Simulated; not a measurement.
Reaction (redistribution): `CC[O][SbH][CH3]` + `[AlH2][SiH3]` → `[CH3][SbH][SiH3]` + `CC[O][AlH2]`

Program: an electronic-structure code. Geometries: PBE0-D4/def2-TZVP. ΔE: electronic, gas phase. CCSD(T)/CBS adds triple-zeta CCSD(T) − MP2 to the extrapolated MP2 energy (def2 sets, frozen cores). This one scheme is used for every species. Functionals use def2-TZVPP. Elements past krypton have def2 core potentials. For Sb outer-core shells are correlated without core-valence functions, which leaves a few kJ/mol of doubt a bond. One conformer a species, not always the lowest.

| level | ΔE (kJ/mol) |
| --- | --- |
| r2SCAN-D4 | -161.1 |
| ωB97M-V | -163.9 |
| MP2/def2-QZVPP | -170.8 |
| HF/CBS(def2) | -168.0 |

What does CCSD(T)/CBS give? (An estimate is asked.)

The calculation gave: -158.9 kJ/mol. The listed levels differ from it by -2.2, -5.0, -11.9, -9.1 kJ/mol.

Largest T1 diagnostic among the species: 0.013.

From PBE to PBE0 (25 % exact exchange), in def2-TZVPP and without D4, ΔE moves by −7.1 kJ/mol.

CCSD(T)/CBS has its own doubt, a few kJ/mol and more with outer-core shells, so smaller differences from it don't rank the levels.

Wall-clock times of runs on species here: PBE0-D4/def2-TZVP vibrational analysis (3 runs), 44 s to 3.3 min each. They ran on 2 to 4 threads of Arm Neoverse V2 (where recorded). Some shared hosts; development build.
